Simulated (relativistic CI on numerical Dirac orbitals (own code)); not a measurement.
## Level scheme of Md4+

Computed by Dirac-Coulomb-Breit CI, orbitals from a KLI potential per configuration, model QED, valence Slater integrals scaled by 0.7 (own radial code, finite nucleus).

Configurations in the expansion (outside the closed core [Rn]): 5f¹¹.

The lowest level is 5f¹¹ ⁴I°15/2, with 87 % of that term; Hund's rules for 5f¹¹ give ⁴I° with J = 15/2, in agreement.

```
No.  Configuration  Term     J  E (cm⁻¹)    %  Lifetime (s)   jj configuration (%)
  1           5f¹¹   ⁴I°  15/2       0.0   87                         5f7/2^5 (91)
  2           5f¹¹   ²G°   9/2    8050.7   43                         5f7/2^5 (98)
  3           5f¹¹   ²H°  11/2   10326.8   54      6.92e+01           5f7/2^5 (87)
  4           5f¹¹   ²P°   3/2   12894.6   37                         5f7/2^5 (96)
  5           5f¹¹   ⁴I°  13/2   14897.4   96      8.93e-03   5f5/2^5 5f7/2^6 (97)
  6           5f¹¹   ²D°   5/2   20555.9   53      9.65e-01           5f7/2^5 (78)
  7           5f¹¹   ²H°   9/2   21862.3   35      1.53e-02   5f5/2^5 5f7/2^6 (95)
  8           5f¹¹   ⁴F°   7/2   23969.8   71      2.45e-02   5f5/2^5 5f7/2^6 (56)
  9           5f¹¹   ⁴G°  11/2   24019.9   48      1.94e-02   5f5/2^5 5f7/2^6 (77)
 10           5f¹¹   ²G°   7/2   25761.1   40      1.96e-02   5f5/2^5 5f7/2^6 (56)
 11           5f¹¹   ⁴S°   3/2   25946.8   48      1.75e-02   5f5/2^5 5f7/2^6 (97)
 12           5f¹¹   ²K°  15/2   27380.2   72      1.19e-02   5f5/2^5 5f7/2^6 (86)
 13           5f¹¹   ⁴G°   9/2   29080.0   66      1.14e-02   5f5/2^5 5f7/2^6 (93)
 14           5f¹¹   ²D°   5/2   32045.1   42      2.30e-02   5f5/2^5 5f7/2^6 (78)
 15           5f¹¹   ²P°   1/2   33266.0   83      1.55e-02   5f5/2^5 5f7/2^6 (98)
 16           5f¹¹   ²K°  13/2   34249.2   50      4.77e-02   5f5/2^5 5f7/2^6 (92)
 17           5f¹¹   ²H°  11/2   34628.9   54      5.98e-03   5f5/2^4 5f7/2^7 (70)
 18           5f¹¹   ⁴D°   3/2   36172.8   30      1.10e-02   5f5/2^5 5f7/2^6 (79)
 19           5f¹¹   ⁴G°   5/2   36835.5   47      1.67e-02   5f5/2^5 5f7/2^6 (91)
 20           5f¹¹   ⁴D°   7/2   37079.7   73      2.17e-02   5f5/2^5 5f7/2^6 (82)
 21           5f¹¹   ²I°  11/2   37186.6   49      1.04e-02   5f5/2^5 5f7/2^6 (80)
 22           5f¹¹   ²L°  17/2   37884.8  100      1.67e-01  5f5/2^5 5f7/2^6 (100)
 23           5f¹¹   ⁴I°   9/2   38175.5   43      6.55e-03   5f5/2^4 5f7/2^7 (81)
 24           5f¹¹   ²G°   7/2   44262.5   49      9.24e-03   5f5/2^4 5f7/2^7 (90)
 25           5f¹¹   ²H°   9/2   44708.4   76      2.57e-02   5f5/2^5 5f7/2^6 (81)
 26           5f¹¹   ²D°   5/2   45053.1   46      5.71e-03   5f5/2^4 5f7/2^7 (94)
 27           5f¹¹   ⁴D°   3/2   46446.0   28      5.96e-03   5f5/2^4 5f7/2^7 (81)
 28           5f¹¹   ²I°  13/2   47819.3   50      8.82e-03   5f5/2^4 5f7/2^7 (88)
 29           5f¹¹   ²D°   3/2   52554.2   42      6.82e-03   5f5/2^4 5f7/2^7 (88)
 30           5f¹¹   ²L°  15/2   52688.5   84      8.61e-03   5f5/2^4 5f7/2^7 (95)
 31           5f¹¹   ⁴D°   5/2   53952.6   43      5.27e-03   5f5/2^4 5f7/2^7 (90)
 32           5f¹¹   ⁴D°   1/2   54528.9   83      7.52e-03   5f5/2^4 5f7/2^7 (98)
 33           5f¹¹   ²G°   7/2   54679.8   43      4.14e-03   5f5/2^4 5f7/2^7 (59)
 34           5f¹¹   ²H°   9/2   55719.1   47      3.62e-03   5f5/2^3 5f7/2^8 (87)
 35           5f¹¹   ²H°  11/2   55909.2   53      8.14e-03   5f5/2^4 5f7/2^7 (98)
 36           5f¹¹   ²F°   7/2   56499.6   47      7.90e-03   5f5/2^5 5f7/2^6 (61)
 37           5f¹¹   ²F°   5/2   66701.7   77      1.01e-02   5f5/2^5 5f7/2^6 (68)
 38           5f¹¹   ²G°   9/2   67454.8   80      6.67e-03   5f5/2^4 5f7/2^7 (80)
 39           5f¹¹   ²D°   3/2   69229.9   60      3.18e-03   5f5/2^3 5f7/2^8 (89)
 40           5f¹¹   ²F°   5/2   82341.5   82      2.09e-03   5f5/2^3 5f7/2^8 (69)
 41           5f¹¹   ²F°   7/2   86952.6   90      3.59e-03   5f5/2^4 5f7/2^7 (91)
```

Energies count from the lowest computed level; ° marks odd parity; lifetimes are radiative, by E1, M1, E2, M2 decay to levels of this space only; some are left blank where a channel outside the calculation adds to the decay or the decay crosses a small, uncertain gap. Filled j subshells are mostly left out of the jj labels.

The mean weight of the leading LS term, summed over parents, in these 41 levels is 59 %, and that of the leading jj configuration (from the same eigenvectors) 84 %, so jj coupling describes them better and the LS labels are nominal.

One configuration and one scale for all Slater integrals: terms of lower spin can come out thousands of cm⁻¹ low, and their order can be wrong.

LS names give the leading component of a level, which can be under half, so a name can repeat, a term be missing and a line seem to break the LS rules.

The calculation behind this took 0.44 s of wall time on one thread (processor not recorded).
